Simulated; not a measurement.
PBE exchange is replaced step by step with exact exchange (0 % is PBE, 25 % PBE0; no dispersion term), basis def2-TZVP. System: trans-NiH2(CO)2 (C2H2NiO2). The state is a singlet with charge 0. Geometry: PBE-D4/def2-SVP, each spin state at its own.

Geometry of the singlet:

```xyz
7

Ni   -0.0089   -0.0012    0.0005
H     0.0440    1.5047   -0.0992
C    -0.0744   -0.1138   -1.7483
O    -0.1120   -0.1876   -2.8982
H    -0.0629   -1.5071    0.1004
C     0.0761    0.1140    1.7481
O     0.1381    0.1910    2.8968
```

The name describes the singlet; other states may take another shape.

```
exact exchange (%)  HOMO (eV)  LUMO (eV)  gap (eV)  triplet − singlet (kJ/mol)
                 0      -6.23      -3.68      2.56                       133.7
                10      -6.97      -3.30      3.67                       135.7
                15      -7.34      -3.10      4.24                       136.1
                25      -8.02      -2.72      5.31                       135.5
                35      -8.42      -2.33      6.09                       132.1
                50      -9.03      -1.74      7.29                       119.2
```

**Question.** Fit a straight line to the column «triplet − singlet (kJ/mol)» against the share of exact exchange and predict its value at 5 %.

**Answer.** With x = exact exchange (%) and y = triplet − singlet (kJ/mol): mean x = 22.5, mean y = 132.1; Σ(x − x̄)(y − ȳ) = -457.2, Σ(x − x̄)² = 1638; slope b = -0.2791, intercept a = ȳ − b·x̄ = 138.4. The residuals of the fitted rows reach 5.2. At x = 5 the line gives 138.4 + (-0.2791 × 5) = 137.0; the run gave 134.8, 2.2 less than the line.

Timing: 14 timed runs behind this (inputs of 7 atoms) needed 3.8 to 15 s of wall time each (median 6 s), on 2 threads of Intel Xeon Platinum 8375C. Launch command: `dft run in.yaml --threads 2 --pin off --events-out ev --progress --plain --max-ram 4352MiB`. The hosts were shared with other jobs. The program was a development build.
